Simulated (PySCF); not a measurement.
Si(Cl)2(I)(Me), SMILES C[Si](Cl)(Cl)I (CAM-B3LYP/def2-SVP optimised geometry):

```
8

C     -0.795     0.603     0.000
Si    -0.162    -1.137     0.000
Cl     1.895    -1.137     0.000
Cl    -0.801    -2.118    -1.691
I     -0.959    -2.344     1.971
H     -0.443     1.137     0.894
H     -1.895     0.608    -0.007
H     -0.431     1.128    -0.896
```

Method: PySCF with CAM-B3LYP/def2-TZVP, def2 effective core potentials past Kr.

Question: What are the frontier orbital energies and the dipole moment?

Answer: HOMO-2 -10.28 eV, HOMO-1 -9.23 eV, HOMO -9.19 eV, LUMO 0.07 eV, LUMO+1 1.62 eV; dipole moment 1.88 D.

On the same geometry PBE/def2-TZVP, def2 effective core potentials past Kr in PySCF 2.14.0 gives HOMO-2 -7.73 eV, HOMO-1 -6.81 eV, HOMO -6.77 eV, LUMO -1.84 eV, LUMO+1 -0.45 eV; dipole moment 1.82 D.
